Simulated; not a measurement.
The bromine ion Br4+, 31 electrons, occupied as [Ar] 3d10 4s2 4p1. Method: scalar-relativistic Kohn-Sham, PBE, spin-polarised, spherical densities, finite nucleus; open shells are filled with parallel spins first; Fermi nuclear charge, rms radius 4.1629 fm; computed with a radial shooting solver on a logarithmic mesh with Libxc functionals.

Unscreened Slater integrals over Kohn-Sham orbitals (eV). They are taken over the spin-up orbitals. Empty in this configuration: 4d.

integral     value
F0(4p,4p)   14.493
F2(4p,4p)   7.7449
F0(4p,4s)   15.278
G1(4p,4s)   10.378
F0(4p,3d)   18.598
F2(4p,3d)   4.2745
G1(4p,3d)   1.4968
G3(4p,3d)   1.3907
F0(4p,3p)   18.670
F2(4p,3p)   4.1024
G0(4p,3p)   1.0624
G2(4p,3p)   1.2429
F0(4p,4d)   12.352
F2(4p,4d)   6.1250
G1(4p,4d)   7.4318
G3(4p,4d)   4.5919
F0(4s,4s)   16.243
F0(4s,3d)   20.517
G2(4s,3d)   1.9079
F0(4s,3p)   20.611
G1(4s,3p)   1.5300
F0(4s,4d)   12.784
G2(4s,4d)   5.1145
F0(3d,3d)   42.592
F2(3d,3d)   20.388
F4(3d,3d)   12.825
F0(3d,3p)   42.886
F2(3d,3p)   20.595
G1(3d,3p)   24.885
G3(3d,3p)   15.437
F0(3d,4d)   14.672
F2(3d,4d)   2.6097
F4(3d,4d)   1.1356
G0(3d,4d)  0.98616
G2(3d,4d)   1.0349
G4(3d,4d)  0.75927
F0(3p,3p)   43.610
F2(3p,3p)   21.874
F0(3p,4d)   14.681
F2(3p,4d)   2.4155
G1(3p,4d)  0.77525
G3(3p,4d)  0.65810
F0(4d,4d)   11.027
F2(4d,4d)   5.7753
F4(4d,4d)   3.8531

Derived for the open shells (J is the average intra-shell exchange parameter used in DFT+U). 4p: J = F2/5 = 1.549 eV.

Timing: the run behind this took 0.21 s on one thread (processor not recorded).
